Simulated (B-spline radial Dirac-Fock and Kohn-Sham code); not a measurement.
X-ray scattering factor of Co

System: neutral cobalt, configuration [Ar] 3d9 (an excited configuration).

The run's input, task.json:

```json
{"items": [{
  "Z": 27,
  "q": 0,
  "cfg": [[1, 0, 2], [2, 0, 2], [2, 1, 6], [3, 0, 2], [3, 1, 6], [3, 2, 9]],
  "A": 59,
  "rrms": 3.7875,
  "do": ["scatter"],
  "s": [0.0, 0.05, 0.1, 0.15, 0.2, 0.25, 0.3, 0.35, 0.4, 0.45, 0.5, 0.6, 0.7, 0.8, 0.9, 1.0, 1.1, 1.2, 1.4, 1.6, 1.8, 2.0, 2.5, 3.0, 3.5, 4.0, 5.0, 6.0],
  "pz": [0, 0.1, 0.2, 0.3, 0.4, 0.5, 0.6, 0.8, 1.0, 1.2, 1.4, 1.6, 1.8, 2.0, 2.5, 3.0, 4.0, 5.0, 7.0, 10.0, 15.0, 20.0, 30.0, 40.0, 60.0, 100.0],
  "hv_scatter": [2000, 5000, 10000, 17479.3, 30000, 50000, 100000, 200000]
}]}
```

Launch: `python xray_run.py task.json out`

Model: configuration-average Dirac-Fock orbitals. Program: an atomic code on a B-spline grid. f₀ is the Fourier transform of the spherical electron density, S the Waller-Hartree incoherent function, and s = sin θ/λ.

```tsv
s (Å⁻¹)	f₀	S
0	27.000	0.000
0.05	26.508	0.676
0.1	25.217	2.259
0.15	23.483	4.030
0.2	21.586	5.649
0.25	19.686	7.081
0.3	17.871	8.375
0.35	16.188	9.577
0.4	14.664	10.706
0.45	13.310	11.768
0.5	12.127	12.762
0.6	10.237	14.536
0.7	8.886	16.019
0.8	7.934	17.229
0.9	7.253	18.213
1	6.740	19.023
1.1	6.322	19.707
1.2	5.953	20.301
1.4	5.267	21.311
1.6	4.606	22.150
1.8	3.980	22.852
2	3.416	23.432
2.5	2.362	24.455
3	1.761	25.072
3.5	1.441	25.479
4	1.258	25.781
5	1.033	26.219
6	0.853	26.513
```

f₀ starts at the number of electrons, 27, and has fallen to half at s ≈ 0.44 Å⁻¹. The sum of ⟨r²⟩ over the electrons is 27.69 bohr². It fixes the forward electron scattering factor, f_e(0) = (a₀/3)Σ⟨r²⟩ = 4.884 Å.

Values without a named source are computed, but for edge energies of neutral atoms, which are taken from tables.
